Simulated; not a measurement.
Candidate structures and what became of them. C2H10OSi2, drawn as COC[SiH2][SiH3]. Multiplicity 1 throughout.

Atoms are numbered as in this geometry, which each start damages in one way:

```xyz
15

C      2.4670    -0.3377    -0.4203
O      1.2254     0.3076    -0.2520
C      0.4932    -0.3515     0.7565
Si    -1.1585     0.4953     0.9519
Si    -2.2938     0.3601    -0.9666
H      3.0718    -0.2990     0.5132
H      2.3316    -1.3910    -0.7530
H      3.0365     0.1927    -1.2108
H      1.0196    -0.2950     1.7353
H      0.2977    -1.4130     0.4848
H     -0.9477     1.9082     1.2997
H     -1.9236    -0.1659     2.0191
H     -2.5000    -1.0545    -1.3105
H     -1.5238     1.0168    -2.0333
H     -3.5954     1.0268    -0.8140
```
Charge 0, spin multiplicity 1.

Method: PBE0/def2-TZVP, restricted.

```csv
,start,first stationary point,final structure,point group,ΔE (kcal/mol)
A,positions of O2 and C3 exchanged,minimum,"lost C–O, C–H, C–H; formed C–C, O–H, O–H (bonds: 1 C–C, 3 C–H, 1 C–O, 1 C–Si, 2 H–O, 5 H–Si, 1 Si–Si)",C1,70.2
B,all coordinates scaled by 1.20,minimum,same bonds,C1,0.0
C,all coordinates scaled by 1.40,minimum,same bonds,C1,0.0
D,all coordinates scaled by 0.85,minimum,same bonds,C1,0.0
E,bond C1-H8 stretched by 0.5 A,minimum,same bonds,C1,0.0
```

ΔE is the electronic energy of the final structure above the lowest one found. Bonds are judged by distance (1.2 times the sum of covalent radii, 1.32 for bridging hydrogen, 1.5 where pieces are held stiffly; atoms across a flat four-ring of two O, N, S or halogen bridges, and doubly bridged s-block atoms, are not joined). These are local relaxations, not a global search.
